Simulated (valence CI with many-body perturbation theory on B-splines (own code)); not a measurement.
**Basis-set convergence for Cn73+**

Computed by configuration interaction combined with many-body perturbation theory (CI+MBPT): three valence electrons over a frozen Dirac-Fock core [Kr], radial functions for each j: 7 s, 7 p, 8 d, 6 f, 4 g, 1 h, with the one-electron correlation potential Σ1, the two-electron term Σ2, the three-electron term Σ3, Breit, model QED; selected CI, second order for the rest, scaled by the run's own slope (own B-spline code, finite nucleus).

The last digits are not significant, and no measured levels were compared; by estimate large intervals hold to a few tenths of a per cent, small ones and those within an open d or f shell to about a per cent. The list stops below the first excitations out of the core. Only levels of the ground parity were solved; by the run's estimate the other parity begins above the list, which can be wrong where configurations are misplaced. The start configuration was taken from a lighter ion of the sequence.

The reference run has the lowest level (4d3/2^3) J=3/2 and an ionisation energy of 5688.20 eV. Its largest variational space holds 4302 state functions.

Levels are named by their leading jj configuration (3d3/2^4 stands for four electrons in 3d with j = 3/2), which in mixed levels can hold well under half, so a name can repeat and another be missing. Letters in brackets count levels of one name in rising energy.

Changed runs:
A. basis 6 s, 6 p, 5 d, 5 f, 1 g
B. basis 5 s, 5 p, 4 d, 4 f

Excitation energies of the reference run in cm⁻¹, and shifts in cm⁻¹:

```
                    Level  Reference      A      B
(4d3/2^2 4d5/2) J=5/2 [a]    1241920   -214   -624
    (4d3/2^2 4d5/2) J=3/2    1271510   -183   -297
    (4d3/2^2 4d5/2) J=9/2    1298740    +10   +183
    (4d3/2^2 4d5/2) J=7/2    1303810    -19    +99
    (4d3/2^2 4d5/2) J=1/2    1303870    -96    +72
(4d3/2^2 4d5/2) J=5/2 [b]    1443660   +118   +832
   Ionisation energy (eV)    5688.20  -0.05  -0.14
```

Time and hardware: 3 timed runs behind this took 23 to 28 s of wall time each, on one thread of Arm Neoverse V2. The hosts were shared with other jobs, which can slow a run.
